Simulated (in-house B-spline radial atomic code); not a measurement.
**Binding energies in the nobelium ion No⁷⁺**

NIST's tabulated ground configuration is [Rn] 5f9; each binding energy is the energy of the ion with one electron taken from that subshell, relaxed, less that of the parent. Method: Dirac-Hartree-Fock, average of configuration, Fermi nucleus of rms radius 5.89892 fm. Calculated with a radial B-spline atomic code at the basis-set limit. Energies include first-order Breit, QED and recoil terms.

```csv
subshell,X-ray name,binding energy (eV),-ε (eV),relaxation (eV)
1s,K,149325,150504.1,113.6
2s,L1,29358,29582.4,67.0
2p1/2,L2,28382.9,28617.0,73.8
2p3/2,L3,21977.7,22125.5,65.1
3s,M1,7813.3,7885.4,37.7
3p3/2,M3,5841.1,5892.9,34.9
3d3/2,M4,5159.4,5210.9,39.1
3d5/2,M5,4873.9,4920.1,37.6
4s,N1,2231.6,2258.1,17.5
4p1/2,N2,2023.5,2049.8,17.8
4d3/2,N4,1276.8,1294.8,15.9
4d5/2,N5,1202.8,1219.2,15.2
5s,O1,619.8,628.7,6.6
5p1/2,O2,530.9,539.2,6.4
5p3/2,O3,420.4,426.2,5.1
5d3/2,O4,287.5,292.2,4.5
5d5/2,O5,270.7,274.9,4.1
6s,P1,176.9,178.5,1.1
6p1/2,P2,144.3,145.7,1.0
5f,-,120.7,123.2,2.6
6p3/2,P3,120.5,121.2,0.6
```

Relaxation = -ε minus the binding energy without Breit, QED and recoil terms.

Emission lines follow as differences of binding energies, with λ = 12398.42 eV·Å / E:

| line | holes | energy (eV) | wavelength (Å) |
| --- | --- | --- | --- |
| K-L3 | 1s → 2p3/2 | 127347.1 | 0.097359 |
| K-L2 | 1s → 2p1/2 | 120941.9 | 0.10252 |
| K-M3 | 1s → 3p3/2 | 143483.7 | 0.08641 |
| L3-M5 | 2p3/2 → 3d5/2 | 17103.8 | 0.72489 |
| L2-M4 | 2p1/2 → 3d3/2 | 23223.5 | 0.53387 |
| L1-M3 | 2s → 3p3/2 | 23516.9 | 0.52721 |
| L3-M1 | 2p3/2 → 3s | 14164.4 | 0.87532 |
| L2-N4 | 2p1/2 → 4d3/2 | 27106.1 | 0.4574 |

Question: What screening constant σ does Moseley's law, E = (3/4)·13.6057 eV·(Z - σ)², need for K-L3?

Answer: σ = -9.71.

Moseley's non-relativistic formula needs a falling, then negative, screening constant for heavy elements, because relativity binds the 1s electron more strongly than the formula allows.

Question: What does it cost to remove both a 4d3/2 and a 5f electron?

Answer: 1423 eV, which is 25.46 eV more than the two single binding energies together.

Question: What does it cost to remove both a 3d3/2 and a 6p3/2 electron?

Answer: 5298.8 eV, which is 18.93 eV more than the two single binding energies together.

Question: What does it cost to remove both a 3d3/2 and a 5p3/2 electron?

Answer: 5612 eV, which is 32.18 eV more than the two single binding energies together.

Cost: 39 timed runs behind this took 1.3 to 1.8 s of wall time each (median 1.4 s), on one thread (processor not recorded).
